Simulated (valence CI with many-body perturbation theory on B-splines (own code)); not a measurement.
The numbers below are computed, except where a source is named.
**Run record, Es⁴⁸⁺**

Level of theory: valence CI with perturbative core correlation (CI+MBPT): five valence electrons over a frozen Dirac-Fock core [Kr] 4d10, a basis of 7 s, 7 p, 7 d, 7 f, 4 g, 2 h functions for each j, with the one-electron correlation potential Σ1 (screened to all orders), the two-electron term Σ2, the three-electron term Σ3, Breit, model QED; selected single and double excitations, second order for the rest, scaled by the run's own slope (own B-spline code, finite nucleus).

Command, and the settings that its task file holds:

```sh
python run_cv.py task.json out
```

```
atom Es  Z=99  mass_number=252  rms_radius_fm=5.8505
core [Kr] 4d10
valence 4f5
avg = 1
basis = M
beyond = 1
breit = 1
cap = 32000
capref = 2200
cscale = 1
de = 0.0
dress = 0
eps = 2e-08
extrap = 1
h = 0.27
hh = 1
l2 = 3
lcore = 6
maxit = 60
n2 = 5
natural = 1
nlev = 190
nno = [4, 4, 4, 5, 3, 2]
nroot = 40
nsp = [3, 3, 3, 2, 1, 0]
pt2 = 1
qed = 1
rpa = 1
s1 = 1
s2 = 1
s3 = 1
screen = 1
tol = 2e-05
whole = 1
```

(1) Roughly how long does this run take on one core of Intel(R) Xeon(R) Processor @ 2.30GHz, and how much memory?

Log. The first blocks belong to the next ion, which gives the ionisation energy. Fields: 2J, parity (1 odd), roots, reference size, generating configurations, candidates as configurations/state functions, variational space P, stored matrix elements, Davidson steps; e2 is the range of second-order energies in hartree. The first line gives the box (bohr), its intervals, the orbitals and the steps of their self-consistent field. Window is the range of levels sought, series limit the energy at which the first omitted orbital would enter, core excitation an estimate of the first excitation out of the core, left out the lowest levels not solved, and shifts from estimates the range by which levels moved from their first estimate, all in cm⁻¹.

```
rmax 3.0 intervals 57 orbitals 61 references ['4f5', '4f4 5s', '4f4 5p', '4f4 5d', '4f3 5s2'] scf 4 t 1.6
2J=8 par=0 roots 2 ref 59 generators 4 cand 2812/33428 P 336/3190 nnz 3.2e+06 it 5
2J=8 par=0 roots 2 ref 59 generators 6 cand 4289/60809 P 1333/14802 nnz 5.4e+07 it 6
   second order: generators 7 cand 4162/64840 e2 -0.00010 -0.00002
2J=4 par=0 roots 2 ref 52 generators 4 cand 2812/26579 P 399/3200 nnz 3.2e+06 it 5
2J=4 par=0 roots 2 ref 52 generators 6 cand 4226/48036 P 1382/12968 nnz 4.2e+07 it 6
   second order: generators 7 cand 4113/50444 e2 -0.00007 -0.00002
2J=10 par=0 roots 2 ref 48 generators 3 cand 2784/31300 P 255/3192 nnz 3.1e+06 it 5
2J=10 par=0 roots 2 ref 48 generators 4 cand 4341/56582 P 1274/16000 nnz 7e+07 it 6
   second order: generators 5 cand 4192/58700 e2 -0.00007 -0.00005
reference levels 1994, estimated 198, window 939791 1/cm; series limit 12324287, core excitation 2824770
2J=5 par=1 roots 27 ref 114 generators 6 cand 3654/94178 P 202/6345 nnz 9.7e+06 it 8
2J=5 par=1 roots 27 ref 114 generators 6 cand 3554/90394 P 872/25639 nnz 1.3e+08 it 8
   second order: generators 7 cand 5524/217636 e2 -0.00284 -0.00153
2J=7 par=1 roots 30 ref 125 generators 5 cand 3652/107977 P 162/6382 nnz 1.1e+07 it 8
2J=7 par=1 roots 30 ref 125 generators 5 cand 3579/104219 P 628/24245 nnz 1.3e+08 it 8
   second order: generators 6 cand 5753/330465 e2 -0.00413 -0.00250
2J=3 par=1 roots 21 ref 88 generators 5 cand 3638/69368 P 253/6393 nnz 9.5e+06 it 6
2J=3 par=1 roots 21 ref 88 generators 5 cand 3502/65555 P 1188/26308 nnz 1.4e+08 it 8
   second order: generators 5 cand 2567/45640 e2 -0.00149 -0.00104
2J=1 par=1 roots 10 ref 47 generators 4 cand 3549/35835 P 446/6399 nnz 9.3e+06 it 5
2J=1 par=1 roots 10 ref 47 generators 4 cand 3278/31970 P 2406/26548 nnz 1.3e+08 it 9
   second order: generators 6 cand 4858/88693 e2 -0.00013 -0.00008
2J=15 par=1 roots 16 ref 59 generators 5 cand 3467/71521 P 188/6393 nnz 1.1e+07 it 7
2J=15 par=1 roots 16 ref 59 generators 5 cand 3379/67659 P 929/24456 nnz 1.3e+08 it 7
   second order: generators 5 cand 2638/49596 e2 -0.00212 -0.00134
2J=9 par=1 roots 29 ref 121 generators 5 cand 3670/110558 P 157/6400 nnz 1.1e+07 it 8
2J=9 par=1 roots 29 ref 121 generators 5 cand 3598/106776 P 583/23889 nnz 1.2e+08 it 8
   second order: generators 5 cand 3172/89287 e2 -0.00418 -0.00282
2J=11 par=1 roots 26 ref 106 generators 5 cand 3651/103442 P 147/6358 nnz 1.1e+07 it 7
...
2J=19 par=1 roots 5 ref 20 generators 3 cand 2831/32351 P 1668/24389 nnz 1.3e+08 it 6
   second order: generators 3 cand 1442/14344 e2 -0.00023 -0.00014
2J=21 par=1 roots 3 ref 9 generators 3 cand 2514/22556 P 435/6399 nnz 1e+07 it 4
2J=21 par=1 roots 3 ref 9 generators 3 cand 2245/18642 P 1959/21143 nnz 1e+08 it 5
   second order: generators 3 cand 721/3898 e2 -0.00002 -0.00002
2J=23 par=1 roots 1 ref 3 generators 1 cand 1783/12189 P 726/6346 nnz 1.2e+07 it 4
2J=23 par=1 roots 1 ref 3 generators 1 cand 1271/8337 P 1323/10577 nnz 2.9e+07 it 4
   second order: generators 1 cand 674/4106 e2 -0.00003 -0.00003
left out: unestimated 3797088, estimated 1055253, shifts from estimates -73 to 258
operators 3.8
```

The Davidson iterations converged.

No measured spectrum was set against this ion. As an estimate, large intervals hold to a few tenths of a per cent, small ones and those within an open d or f shell to about a per cent. Among the levels kept, up to 920 cm⁻¹ of a level comes from second order outside the variational space, and about a tenth of that is noise between levels of different J, which matters for small intervals. Only levels of the ground parity were solved; by the run's estimate the other parity begins above the list, which can be wrong where configurations are misplaced.

| Property | Result |
| --- | --- |
| Valence energy | -499.3946 hartree |
| Ionisation energy | 2546.3 eV (NIST: 2490 ± 120 eV (theoretical)) |
| Reference configurations for the orbitals | 4f5, 4f4 5s, 4f4 5p, 4f4 5d, 4f3 5s2 |
| Radial orbitals | 61 |
| Box radius | 3.047 bohr |
| Largest variational space | 26548 |
| Lowest levels | (4f5/2^5) J=5/2 0.0, (4f5/2^4 4f7/2) J=7/2 [a] 136880, (4f5/2^4 4f7/2) J=5/2 [a] 149110, (4f5/2^4 4f7/2) J=3/2 [a] 156440, (4f5/2^4 4f7/2) J=1/2 171790, (4f5/2^4 4f7/2) J=15/2 180960, (4f5/2^4 4f7/2) J=9/2 [a] 184820, (4f5/2^4 4f7/2) J=11/2 [a] 197980, (4f5/2^4 4f7/2) J=13/2 203560, (4f5/2^4 4f7/2) J=7/2 [b] 213580, (4f5/2^4 4f7/2) J=9/2 [b] 236280, (4f5/2^4 4f7/2) J=5/2 [b] 254150, (4f5/2^4 4f7/2) J=11/2 [b] 263350, (4f5/2^4 4f7/2) J=3/2 [b] 275510 cm⁻¹ |

Levels are named by their leading jj configuration (3d3/2^4 stands for four electrons in 3d with j = 3/2), which in mixed levels can hold well under half, so a name can repeat and another be missing. Letters in brackets count levels of one name in rising energy.

Results:

(1) 5.1 min on 1 thread of Intel(R) Xeon(R) Processor @ 2.30GHz, with other jobs on the host, peak memory 1.4 GiB.
